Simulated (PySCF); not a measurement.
## Ionisation energy of Am(49+) by level of theory

Am(49+) [Kr] 4d10 → Am(50+) [Kr] 4d9 [4d3/2^4 4d5/2^5, M_J = 5/2], as a difference of total energies. All numbers are calculated (PySCF 2.14, the two-component X2C-1e Hamiltonian, in an even-tempered Gaussian basis (16 s from 7.1 bohr⁻², ratio 2.8; 14 p from 9.3 bohr⁻², ratio 2.8; 9 d from 9.3 bohr⁻², ratio 2.8; 3 f from 41 bohr⁻², ratio 3)). Correlated levels: [Ar] 3d10 frozen; the 90 highest virtual spinors dropped. "Screened" scales the spin-orbit matrix elements by Boettger's factors to mimic the two-electron term; Breit and QED terms are absent.

```json
{"method": "GHF (spin-free)", "ionisation energy (eV)": "2901.6"}
{"method": "GMP2 (spin-free)", "ionisation energy (eV)": "2902.1"}
{"method": "GHF (screened spin-orbit)", "ionisation energy (eV)": "2873.7"}
{"method": "GMP2 (screened spin-orbit)", "ionisation energy (eV)": "2874.2"}
```

Breit and QED terms and the two-electron picture change are absent.

The spin-free rows lack the spin-orbit shift.

For comparison: 2874 ± 4 eV (theoretical estimate listed by NIST; NIST Atomic Spectra Database, ionization energies).
